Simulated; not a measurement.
Consider the formal exchange of groups at the Se–Si bond: `FC[Se][SiH3]` + `BC` → `CB[Se]CF` + SiH₄.

Gas-phase electronic energies from the program, PBE0-D4/def2-TZVP geometries. CCSD(T)/CBS is the MP2 limit (def2-TZVPP, def2-QZVPP) plus CCSD(T) − MP2 in def2-TZVPP, frozen cores. This one scheme is used for every species. Functionals use def2-TZVPP. B3LYP here is the variant with VWN-RPA as its local correlation; programs differ in this. For Se outer-core shells are correlated without core-valence functions, which leaves a few kJ/mol of doubt a bond. Scalar relativity is left out up to krypton. Each species was taken in one conformer, which may not be the lowest.

Question: Is it downhill or uphill in electronic energy at CCSD(T)/CBS, and by how much? (Best estimate.)

Answer: The calculation gave: Downhill: ΔE = -39.9 kJ/mol.

Question: What do these levels give: r2SCAN-D4, PBE0-D4, B3LYP-D4, ωB97X-V, r2SCAN, PBE0? (Estimate.)

Answer: Computed: r2SCAN-D4 -42.1, PBE0-D4 -40.1, B3LYP-D4 -38.9, ωB97X-V -37.1, r2SCAN -42.0, PBE0 -40.2 kJ/mol.

Largest T1 diagnostic among the species: 0.012.

In def2-TZVPP, CCSD(T) changes the Hartree–Fock value by −17.7 kJ/mol (the triples alone add −3.1 kJ/mol) and MP2 changes it by −16.4 kJ/mol. From PBE to PBE0 (25 % exact exchange), in def2-TZVPP and without D4, ΔE moves by +4.2 kJ/mol.

Wall-clock times of runs on species here (5 to 11 atoms): PBE0-D4/def2-TZVPP single point (4 runs), 0.45 to 3.7 s each; CCSD(T)/def2-TZVPP single point (4 runs), 1 s to 5.4 min each. They ran on 2 to 4 threads of AMD EPYC 7B13 or Arm Neoverse V1 (where recorded). Some hosts were shared, so the times are rough. The program was a development build.
